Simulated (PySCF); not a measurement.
Distorted geometries of [Au(CN)2]−

[Au(CN)2]− (singlet). PySCF 2.14.0, RKS r2SCAN, Au def2-SVP with ECP60, C def2-SVP, N def2-SVP; non-relativistic Hamiltonian with scalar-relativistic core potentials where named; density fitting; no spin-orbit coupling. Relaxed geometry:

```xyz
5

Au    0.0000    0.0000    0.0000
C     0.0000    0.0000    1.9963
N     0.0000    0.0000    3.1688
C     0.0000    0.0000   -1.9963
N     0.0000    0.0000   -3.1688
```

Task: Order these distorted geometries by energy above the relaxed one, lowest first.
A.
```xyz
5

Au    0.0500   -0.0212   -0.0231
C    -0.0694   -0.0613    1.9996
N    -0.0059    0.0214    3.2003
C     0.0078    0.0316   -1.9750
N     0.0174    0.0294   -3.2017
```
B.
```xyz
5

Au   -0.0203   -0.0199    0.0012
C    -0.0298    0.0266    2.0035
N     0.0081   -0.0118    3.1337
C     0.0353    0.0060   -2.0018
N     0.0068   -0.0009   -3.1366
```
C.
```xyz
5

Au   -0.0372   -0.0516    0.0620
C    -0.0379    0.0417    1.9694
N     0.0337   -0.0199    3.1266
C     0.0973    0.0229   -1.9697
N    -0.0559    0.0069   -3.1882
```

Result: B (0.20 eV), A (0.26 eV), C (0.32 eV).

Task: Which forces (eV/Å) act in the one that lies 0.26 eV up?

Result: 
```
Au  -0.58 -0.08  0.90
C    0.69  0.40  3.07
N   -0.37 -0.33 -3.37
C    0.39 -0.03 -5.76
N   -0.14  0.04  5.17
```
Forces carry noise of the integration grid, about 0.01 to 0.03 eV/Å.

No frequency check is given that shows the relaxed geometry to be a minimum.

Run times: 4 timed runs behind this (inputs of 5 atoms) took 2.9 to 9.3 s of wall time each, on 2 threads of Arm Neoverse V1. The hosts were shared, so the times are rough.
